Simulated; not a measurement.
Values are calculated unless marked as measured or tabulated.
Correlation energies from several functionals, in hartree. Species: Re2+ [Xe] 4f14 5d5; Se24+ [Ne]; P3+ [Ne] 3s2; Sb3+ [Kr] 4d10 5s2; Eu [Xe] 4f7 6s2. Code: a radial shooting solver on a logarithmic mesh with Libxc functionals. Model: non-relativistic Kohn-Sham, exchange-only B88, spin-polarised, spherical densities, point nucleus. Every spin shell is full or empty, so the densities are truly spherical. Functionals are evaluated on that one density, not self-consistently.

functional     Re2+     Se24+       P3+     Sb3+       Eu
PW92        -7.5858   -1.1796   -1.0002  -4.7267  -6.1708
VWN5        -7.6180   -1.1841   -1.0050  -4.7474  -6.1969
PZ          -7.5853   -1.1822  -0.99816  -4.7256  -6.1640
Wigner      -3.8527  -0.55433  -0.62896  -2.5870  -3.2890
Chachiyo    -7.4979   -1.1700  -0.98301  -4.6665  -6.0874
PBE         -4.4319  -0.43560  -0.44081  -2.6212  -3.5196
LYP         -3.9363  -0.48083  -0.51026  -2.4950  -3.2438
P86         -4.9763  -0.64556  -0.50707  -2.9721  -3.9829
AM05        -7.1442   -1.0688  -0.90101  -4.4057  -5.7772
OP (B88)    -3.8523  -0.50019  -0.49146  -2.4260  -3.1532
SCAN        -4.4737  -0.42495  -0.44710  -2.6177  -3.5667
r2SCAN      -4.4878  -0.42984  -0.45112  -2.6332  -3.5832
Tao-Mo      -4.3283  -0.40036  -0.40137  -2.5352  -3.4226

Run times: 5 timed runs behind this needed 0.13 to 0.4 s of wall time each (median 0.3 s), on one thread (processor not recorded).
